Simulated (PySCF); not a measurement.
Intended: Cl₆W (SMILES [Cl][W]([Cl])([Cl])([Cl])([Cl])[Cl]), singlet, at a GFN2-xTB geometry (such geometries of metal compounds can be far from the true shape) (core potentials on W), DF-PBE0/def2-SV(P) in PySCF.

Here is a job for PySCF.
```python
from pyscf import gto, scf, dft

mol = gto.Mole()
mol.atom = '''
W     0.00000000    0.00000000   -0.00000000
Cl    2.02226489    0.85548730   -0.65573385
Cl    0.66207550    0.11426121    2.19089048
Cl   -0.66207550   -0.11426121   -2.19089048
Cl   -2.02226489   -0.85548730    0.65573385
Cl   -0.38276499    0.95528191    0.06584887
Cl    0.85058887   -2.12284868   -0.14633082
'''
mol.basis = 'def2-sv(p)'
mol.ecp = {'W': 'def2-sv(p)'}
mol.charge = 0
mol.spin = 0
mol.verbose = 3
mol.build()

mf = dft.RKS(mol)
mf.xc = 'pbe0'
mf = mf.density_fit(auxbasis='def2-universal-jkfit')
mf.kernel()
mf.analyze()
```

What the program printed (banner, timings and long lists left out):

```
converged SCF energy = -2821.47467601927
**** MO energy ****
MO #1   energy= -102.302527152082  occ= 2
MO #2   energy= -101.713050434041  occ= 2
MO #3   energy= -101.689628761934  occ= 2
MO #4   energy= -101.689600325248  occ= 2
MO #5   energy= -101.689535934197  occ= 2
MO #6   energy= -101.689534421438  occ= 2
MO #7   energy= -10.3394378267534  occ= 2
MO #8   energy= -9.56146401561339  occ= 2
MO #9   energy= -9.5408032523927   occ= 2
MO #10  energy= -9.54079517066668  occ= 2
MO #11  energy= -9.54077147503426  occ= 2
MO #12  energy= -9.54077035523506  occ= 2
MO #13  energy= -8.08375043267671  occ= 2
MO #14  energy= -7.97704791952906  occ= 2
MO #15  energy= -7.97704586195895  occ= 2
MO #16  energy= -7.30289670774058  occ= 2
MO #17  energy= -7.29304302177566  occ= 2
MO #18  energy= -7.29303859189887  occ= 2
MO #19  energy= -7.28196110215935  occ= 2
MO #20  energy= -7.28193686950584  occ= 2
MO #21  energy= -7.28193453987494  occ= 2
MO #22  energy= -7.28193209684902  occ= 2
MO #23  energy= -7.27268196626513  occ= 2
MO #24  energy= -7.27268066947994  occ= 2
MO #25  energy= -7.27267920486075  occ= 2
MO #26  energy= -7.27266395478154  occ= 2
MO #27  energy= -7.27172949533977  occ= 2
MO #28  energy= -7.27172218025957  occ= 2
MO #29  energy= -7.27171769019672  occ= 2
MO #30  energy= -7.27171548158165  occ= 2
MO #31  energy= -3.5215032629755   occ= 2
MO #32  energy= -2.12489265793538  occ= 2
MO #33  energy= -1.99451601275401  occ= 2
MO #34  energy= -1.99451524443783  occ= 2
MO #35  energy= -1.03421102770758  occ= 2
MO #36  energy= -0.855749845288527 occ= 2
MO #37  energy= -0.851339952670569 occ= 2
MO #38  energy= -0.850429459198752 occ= 2
MO #39  energy= -0.837217846399912 occ= 2
MO #40  energy= -0.837217270474998 occ= 2
MO #41  energy= -0.822889770616701 occ= 2
MO #42  energy= -0.822888978230848 occ= 2
MO #43  energy= -0.505026935075283 occ= 2
MO #44  energy= -0.503910307760456 occ= 2
MO #45  energy= -0.489584466442162 occ= 2
MO #46  energy= -0.442026640336593 occ= 2
MO #47  energy= -0.408975932633376 occ= 2
MO #48  energy= -0.408975376092034 occ= 2
MO #49  energy= -0.365076380174115 occ= 2
MO #50  energy= -0.365075648065809 occ= 2
MO #51  energy= -0.363097997832894 occ= 2
MO #52  energy= -0.349378870449725 occ= 2
MO #53  energy= -0.338848770274068 occ= 2
MO #54  energy= -0.338847559515907 occ= 2
MO #55  energy= -0.324806320884607 occ= 2
MO #56  energy= -0.324805009328824 occ= 2
MO #57  energy= -0.313554966720485 occ= 2
MO #58  energy= -0.298113042302127 occ= 2
MO #59  energy= -0.141019141530047 occ= 0
MO #60  energy= -0.12654976985491  occ= 0
MO #61  energy= -0.126549268326469 occ= 0
MO #62  energy= -0.100798694502858 occ= 0
MO #63  energy= -0.0850345964534613 occ= 0
MO #64  energy= 0.024113182585655  occ= 0
MO #65  energy= 0.0871033134883876 occ= 0
MO #66  energy= 0.0896656298768277 occ= 0
Dipole moment(X, Y, Z, Debye): -1.73084,  4.31969,  0.29778
```

What went wrong, and how is it mended?

Atom 6 was placed far too close to atom 1. The run ends without an error, but with the wrong result: -2821.47468 Eh against -2826.69846 Eh for the correct input (5.22 Eh). Signs: nuclear repulsion 1130.64 Eh in place of 996.13 Eh. Mend: move it back to a bonding distance.
```diff
 mol.atom = '''
-W     0.00000000    0.00000000   -0.00000000
-Cl    2.02226489    0.85548730   -0.65573385
-Cl    0.66207550    0.11426121    2.19089048
-Cl   -0.66207550   -0.11426121   -2.19089048
-Cl   -2.02226489   -0.85548730    0.65573385
-Cl   -0.38276499    0.95528191    0.06584887
-Cl    0.85058887   -2.12284868   -0.14633082
+    W     0.000000    0.000000   -0.000000
+    Cl    2.022265    0.855487   -0.655734
+    Cl    0.662076    0.114261    2.190890
+    Cl   -0.662076   -0.114261   -2.190890
+    Cl   -2.022265   -0.855487    0.655734
+    Cl   -0.850589    2.122849    0.146331
+    Cl    0.850589   -2.122849   -0.146331
 '''
```
